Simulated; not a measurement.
Reactions of CH₈GaNSi (`N[SiH2][CH2][GaH2]`).

Gas-phase electronic energies from the program, PBE0-D4/def2-TZVP geometries. CCSD(T)/CBS is the MP2 limit (def2-TZVPP, def2-QZVPP) plus CCSD(T) − MP2 in def2-TZVPP, frozen cores. This one scheme is used for every species. DFT in def2-TZVPP. For Ga outer-core shells are correlated without core-valence functions, which leaves a few kJ/mol of doubt a bond. Scalar relativity is left out up to krypton. Each species was taken in one conformer, which may not be the lowest. Close contacts that the SMILES don't draw, and that count in the energies: Ga···Cl 2.78 Å in `Cl[SiH2][CH2][GaH2]`.

| reaction | ωB97X-V (eV) |
| --- | --- |
| `N[SiH2][CH2][GaH2]` → `C[SiH](N)[GaH2]` | -0.05 |
| `N[SiH2][CH2][GaH2]` + H₂S → `S[SiH2][CH2][GaH2]` + NH₃ | -0.13 |
| `N[SiH2][CH2][GaH2]` + HCl → `Cl[SiH2][CH2][GaH2]` + NH₃ | -0.68 |
| `N[SiH2][CH2][GaH2]` + CH₃NH₂ → `C[NH][GaH2]` + `C[SiH2]N` | -0.57 |
| `N[SiH2][CH2][GaH2]` + H₂S → `N[SiH2]CS` + `[GaH3]` | 0.56 |
| `N[SiH2][CH2][GaH2]` → `[CH3][GaH2]` + `N[SiH]` | 1.82 |

Problem. Give the CCSD(T)/CBS values in the same order. (An estimate is asked.)

Solution. The calculation gave: 0.00, -0.15, -0.69, -0.56, 0.67, 1.77 eV.

Largest T1 diagnostic: 0.015, for `N[SiH]`.

Wall-clock times of runs on species here (2 to 12 atoms): PBE0-D4/def2-TZVPP single point (14 runs), 0.2 to 4.2 s each; PBE0-D4/def2-TZVP vibrational analysis (13 runs), 1.5 s to 2.8 min each. They ran on 2 to 4 threads of various AMD EPYC and Arm Neoverse processors (where recorded). Some hosts were shared with other jobs. The program was a development build.
